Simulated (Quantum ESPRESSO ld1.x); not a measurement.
Np53+, 40 electrons, occupied as [Kr] 4d4 (the NIST ground configuration).

Method: Dirac Kohn-Sham, LDA (Slater exchange, Perdew-Zunger correlation), spin-unpolarised, spherical densities, point nucleus; open shells are shared between the two j in proportion to 2j + 1; computed with ld1.x of Quantum ESPRESSO 7.5.

Energy parts (eV):
| part | energy |
|---|---|
| total | -728605 |
| kinetic | 912246 |
| electron-nucleus | -1773706 |
| Hartree | 142598 |
| exchange-correlation | -9742 |

Orbitals (lengths in bohr, moments of r in powers of bohr; <r^-3> diverges for s and p1/2):
| orbital | occ. | eigenvalue (eV) | <r^-3> | <r^4> | <r> | small-component weight |
|---|---|---|---|---|---|---|
| 1s1/2 | 2 | -121659 | - | 1.847e-07 | 0.01343 | 1.31e-01 |
| 2s1/2 | 2 | -25090.8 | - | 0.00002486 | 0.05554 | 3.09e-02 |
| 2p1/2 | 2 | -24305.1 | - | 0.00001418 | 0.04492 | 3.10e-02 |
| 2p3/2 | 4 | -20263.4 | 36770 | 0.00002722 | 0.05527 | 2.61e-02 |
| 3s1/2 | 2 | -8359.86 | - | 0.0008433 | 0.1433 | 1.09e-02 |
| 3p1/2 | 2 | -8012.22 | - | 0.0007104 | 0.1344 | 1.08e-02 |
| 3p3/2 | 4 | -7053.36 | 9455 | 0.001119 | 0.1522 | 9.41e-03 |
| 3d3/2 | 4 | -6519.46 | 1684 | 0.0006941 | 0.1309 | 9.25e-03 |
| 3d5/2 | 6 | -6324.45 | 1290 | 0.0007889 | 0.1361 | 8.90e-03 |
| 4s1/2 | 2 | -3852.14 | - | 0.01256 | 0.2900 | 4.73e-03 |
| 4p1/2 | 2 | -3697.41 | - | 0.01215 | 0.2851 | 4.65e-03 |
| 4p3/2 | 4 | -3383.04 | 3217 | 0.01708 | 0.3117 | 4.19e-03 |
| 4d3/2 | 1.6 | -3148.54 | 570.7 | 0.01526 | 0.2984 | 4.02e-03 |
| 4d5/2 | 2.4 | -3084.59 | 430.7 | 0.01665 | 0.3056 | 3.91e-03 |
| 5s1/2 | 0 | -2200.39 | - | 0.1027 | 0.4973 | 2.55e-03 |
| 5p1/2 | 0 | -2125.52 | - | 0.1046 | 0.4973 | 2.50e-03 |
| 5p3/2 | 0 | -1988.22 | 1437 | 0.1361 | 0.5319 | 2.32e-03 |

The highest occupied level is 4d5/2 at -3084.6 eV. Summed over all electrons, <r^2> = 1.670 bohr^2, which gives a Langevin (diamagnetic) susceptibility term of -1.32 x 10^-6 cm^3/mol. For comparison, the ionisation energy in NIST's Atomic Spectra Database is 3181 eV (theoretical). In exact Kohn-Sham theory the highest level is minus the ionisation energy; the functional's error, spin-orbit coupling or QED terms that a run lacks, the filling of open shells and the uncertainty of a tabulated value can all part the two. The density falls to 0.001 e/bohr^3 at r = 0.84 bohr.

Beside tabulated values, note that spin-unpolarised runs miss the spin-polarisation part of the exchange energy of open shells.

Cost: the run behind this needed 1.1 s (wall time) on one thread (processor not recorded).
